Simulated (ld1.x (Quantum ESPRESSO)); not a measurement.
Logarithmic derivatives: Te, PAW

```
Element                 : tellurium
Generator               : ld1.x (Quantum ESPRESSO) 7.5
Type                    : PAW
Functional              : PBE
Relativity              : scalar-relativistic
Frozen core             : [Ar] 3d10
Valence charge          : 24
Reference configuration : 4s2 4p6 4d10 5s2 5p4
Partial waves           : 4s (bound): rcut 1.00, rcutus 1.10 bohr; 5s (bound): rcut 1.00, rcutus 1.10 bohr; 4p (bound): rcut 1.05, rcutus 1.35 bohr; 5p (bound): rcut 1.05, rcutus 1.35 bohr; 4d (bound): rcut 0.95, rcutus 1.15 bohr; 4d channel at 0.05 Ry: rcut 0.95, rcutus 1.15 bohr
Local potential         : all-electron potential smoothed inside 1.20 bohr (lloc = -1)
Core correction         : Bessel-smoothed model core, default radius (core density twice the valence density)
Augmentation charge     : GAUSS, radius 1.05 bohr
```

The phase is arctan(r·u′/u) with u = r·R(r), unwrapped; energies in Ry, scanned from -14 to 5 Ry. A pole is an energy at which the radial function vanishes at the test radius. The pseudo phase is shifted by a multiple of π to meet the all-electron one at the reference energy, and phase errors are pseudo minus all-electron; the curves can meet again beyond the range given. Levels narrower than the energy grid can be missing from the lists of poles.

| channel | radius (bohr) | reference energy (Ry) | poles, all-electron | poles, pseudo | unbroken range about the reference energy with phases within 0.05 rad | phase error 1 Ry above the reference energy (rad) |
| --- | --- | --- | --- | --- | --- | --- |
| s | 1.50 | -1.11 | -11.69 | -11.69 | the whole range | -0.001 |
| p | 1.50 | -0.44 | -7.75 | -7.75 | the whole range | -0.000 |
| d | 1.50 | -3.06 | -1.69 | -1.69 | the whole range | +0.000 |

The ghost test of this file was not conclusive. Its overlap operator is not positive definite in a basis up to 400 Ry (lowest eigenvalue p -0.10), so the file is unfit for use: the generalised eigenproblem breaks down once the basis is large enough, and its test numbers describe a broken file.

Phases in the d channel:

```json
{"E (Ry)": "-14.00", "all-electron": "1.378", "pseudo": "1.378"}
{"E (Ry)": "-13.52", "all-electron": "1.373", "pseudo": "1.373"}
{"E (Ry)": "-13.04", "all-electron": "1.369", "pseudo": "1.369"}
{"E (Ry)": "-12.56", "all-electron": "1.364", "pseudo": "1.364"}
{"E (Ry)": "-12.08", "all-electron": "1.358", "pseudo": "1.359"}
{"E (Ry)": "-11.60", "all-electron": "1.352", "pseudo": "1.353"}
{"E (Ry)": "-11.12", "all-electron": "1.346", "pseudo": "1.346"}
{"E (Ry)": "-10.64", "all-electron": "1.339", "pseudo": "1.339"}
{"E (Ry)": "-10.16", "all-electron": "1.331", "pseudo": "1.331"}
{"E (Ry)": "-9.68", "all-electron": "1.322", "pseudo": "1.322"}
{"E (Ry)": "-9.20", "all-electron": "1.312", "pseudo": "1.312"}
{"E (Ry)": "-8.72", "all-electron": "1.300", "pseudo": "1.300"}
{"E (Ry)": "-8.24", "all-electron": "1.286", "pseudo": "1.286"}
{"E (Ry)": "-7.76", "all-electron": "1.270", "pseudo": "1.270"}
{"E (Ry)": "-7.28", "all-electron": "1.249", "pseudo": "1.249"}
{"E (Ry)": "-6.80", "all-electron": "1.224", "pseudo": "1.224"}
{"E (Ry)": "-6.32", "all-electron": "1.190", "pseudo": "1.190"}
{"E (Ry)": "-5.84", "all-electron": "1.143", "pseudo": "1.143"}
{"E (Ry)": "-5.36", "all-electron": "1.073", "pseudo": "1.073"}
{"E (Ry)": "-4.88", "all-electron": "0.954", "pseudo": "0.954"}
{"E (Ry)": "-4.40", "all-electron": "0.715", "pseudo": "0.715"}
{"E (Ry)": "-3.92", "all-electron": "0.144", "pseudo": "0.143"}
{"E (Ry)": "-3.44", "all-electron": "-0.739", "pseudo": "-0.739"}
{"E (Ry)": "-2.96", "all-electron": "-1.212", "pseudo": "-1.212"}
{"E (Ry)": "-2.48", "all-electron": "-1.416", "pseudo": "-1.416"}
{"E (Ry)": "-2.00", "all-electron": "-1.524", "pseudo": "-1.524"}
{"E (Ry)": "-1.52", "all-electron": "-1.592", "pseudo": "-1.592"}
{"E (Ry)": "-1.04", "all-electron": "-1.640", "pseudo": "-1.640"}
{"E (Ry)": "-0.56", "all-electron": "-1.678", "pseudo": "-1.678"}
{"E (Ry)": "-0.08", "all-electron": "-1.710", "pseudo": "-1.710"}
{"E (Ry)": "0.40", "all-electron": "-1.739", "pseudo": "-1.739"}
{"E (Ry)": "0.88", "all-electron": "-1.767", "pseudo": "-1.767"}
{"E (Ry)": "1.36", "all-electron": "-1.794", "pseudo": "-1.794"}
{"E (Ry)": "1.84", "all-electron": "-1.822", "pseudo": "-1.822"}
{"E (Ry)": "2.32", "all-electron": "-1.853", "pseudo": "-1.853"}
{"E (Ry)": "2.80", "all-electron": "-1.886", "pseudo": "-1.886"}
{"E (Ry)": "3.28", "all-electron": "-1.925", "pseudo": "-1.924"}
{"E (Ry)": "3.76", "all-electron": "-1.970", "pseudo": "-1.969"}
{"E (Ry)": "4.24", "all-electron": "-2.026", "pseudo": "-2.024"}
{"E (Ry)": "4.72", "all-electron": "-2.096", "pseudo": "-2.093"}
```

The run behind this took 2.5 s of wall time on one thread (processor not recorded).
